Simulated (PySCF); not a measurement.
Several species in one continuum solvent.

Computed with PySCF at wB97X-D/def2-SVPD, non-relativistic, each on one gas-phase PBE0-D3(BJ)/def2-SVP geometry that isn't relaxed in the solvent. The solvent is an IEF-PCM continuum (cavity from Bondi-type radii × 1.2). The model holds no explicit solvent molecules, cavitation or dispersion. Spin–orbit coupling is left out although an atom past zinc is present.

Question: Order them by E(solvent) − E(gas) in chloroform (ε = 4.711), most negative first (kcal/mol).
A. `[O:1]=[N+:2]([O-:3])[CH:4]1[CH2:5][CH2:6][CH2:7][CH2:8]1` with O1–N2–C4–C5 73°, N2–C4–C5–C6 -94°, C4–C5–C6–C7 -39°, C5–C6–C7–C8 39°, C6–C7–C8–C4 -23°
B. ethylidenecyclopropane (`CC=C1CC1`)
C. `FC(F)(F)[C@@H]1C[Si@H]1Br`
D. `BB(C)C`
E. `[O:1]=[CH:2][N:3]1[CH2:4][CH2:5][O:6][CH2:7][CH2:8]1` with O1–C2–N3–C4 1°, C2–N3–C4–C5 127°, N3–C4–C5–O6 53°, C4–C5–O6–C7 -60°, C5–O6–C7–C8 60°

Answer: E (-6.6), A (-4.3), C (-2.3), B (-1.2), D (-0.6).

```json
{"SMILES": "O=CN1CCOCC1", "charge": "0", "ΔE (kcal/mol)": "-6.6", "polarisation term (kcal/mol)": "-7.6", "HOMO shift (eV)": "+0.10", "dipole gas (D)": "3.08", "dipole solvent (D)": "3.81", "atoms": "17", "lowest singlet, gas (eV)": "5.79", "lowest singlet, solvent (eV)": "5.97"}
{"SMILES": "O=[N+]([O-])C1CCCC1", "charge": "0", "ΔE (kcal/mol)": "-4.3", "polarisation term (kcal/mol)": "-4.9", "HOMO shift (eV)": "-0.12", "dipole gas (D)": "4.00", "dipole solvent (D)": "4.75", "atoms": "17", "lowest singlet, gas (eV)": "4.35", "lowest singlet, solvent (eV)": "4.40"}
{"SMILES": "FC(F)(F)[C@@H]1C[Si@H]1Br", "charge": "0", "ΔE (kcal/mol)": "-2.3", "polarisation term (kcal/mol)": "-2.5", "HOMO shift (eV)": "+0.21", "dipole gas (D)": "1.90", "dipole solvent (D)": "2.13", "atoms": "12", "lowest singlet, gas (eV)": "5.96", "lowest singlet, solvent (eV)": "5.94"}
{"SMILES": "CC=C1CC1", "charge": "0", "ΔE (kcal/mol)": "-1.2", "polarisation term (kcal/mol)": "-1.3", "HOMO shift (eV)": "-0.02", "dipole gas (D)": "0.14", "dipole solvent (D)": "0.19", "atoms": "13", "lowest singlet, gas (eV)": "6.94", "lowest singlet, solvent (eV)": "6.91"}
{"SMILES": "BB(C)C", "charge": "0", "ΔE (kcal/mol)": "-0.6", "polarisation term (kcal/mol)": "-0.7", "HOMO shift (eV)": "+0.08", "dipole gas (D)": "0.69", "dipole solvent (D)": "0.82", "atoms": "12", "lowest singlet, gas (eV)": "4.68", "lowest singlet, solvent (eV)": "4.65"}
```

The polarisation term is half the interaction of the solute with the induced surface charges. Singlets are vertical TDDFT energies (frozen core, non-equilibrium response), the lowest in each medium.

wB97X-D is run here without its empirical dispersion term; that term would change no orbital, density or response property at a fixed geometry.

Cost: 10 timed runs behind this (TDDFT wB97X-D/def2-SVPD; inputs of 12 to 17 atoms) took 18 to 82 s of wall time each (median 39 s), on one thread of AMD EPYC 7B13 or Arm Neoverse V1 (where recorded). Some hosts were shared with other jobs.
